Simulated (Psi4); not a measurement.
C3H9SSi (SMILES C[Si](C)(C)[S]), doublet, at a GFN2-xTB geometry, with bond 12-4 at 3.0 times its length.

The Psi4 input:
```
memory 2 GB

molecule {
0 2
  C    -0.65581910    1.47443797   -1.21466416
  Si   -0.06314066   -0.07709093   -0.27769055
  C     1.51624336   -0.77988421   -1.08271036
  C    -1.43721760   -1.39878350   -0.23934351
  S     0.39453478    0.48170308    1.73515090
  H    -0.89939338    1.23332074   -2.24460081
  H    -1.54195054    1.89709658   -0.75084446
  H     0.11073349    2.24341738   -1.22277179
  H     1.87634128   -1.65065181   -0.54318165
  H     1.32639151   -1.07675845   -2.10938335
  H     2.31359264   -0.04286782   -1.08894708
  H    -2.22592033   -2.33532860   -3.25678452
  H    -2.33442814   -1.01686300    0.23830482
  H    -1.11899547   -2.27832619    0.31214292
}

set basis sto-3g
set reference uhf
set stability_analysis check
set scf_type pk

energy('scf')
print_variables()
```

**Question.** What is the computed total energy (HF/STO-3G in Psi4)?

**Answer.** -795.9585 Eh

**Question.** Predict the nuclear repulsion energy from HF/STO-3G.

**Answer.** 281.1247 Eh

**Question.** Give the number of basis functions at the level HF/STO-3G.

**Answer.** 42

**Question.** Estimate the dipole moment that HF/STO-3G returns for this input.

**Answer.** 1.26 D

**Question.** Give the <S^2> at the level HF/STO-3G.

**Answer.** 0.750

The energy, dipole moment and <S^2> belong to an unstable UHF solution: the stability analysis gives a negative eigenvalue (-0.293), so a lower UHF state exists. The <S^2> of 0.750 shows that the electrons of the stretched C-H bond stayed paired, where a broken bond calls for a spin-polarised solution.
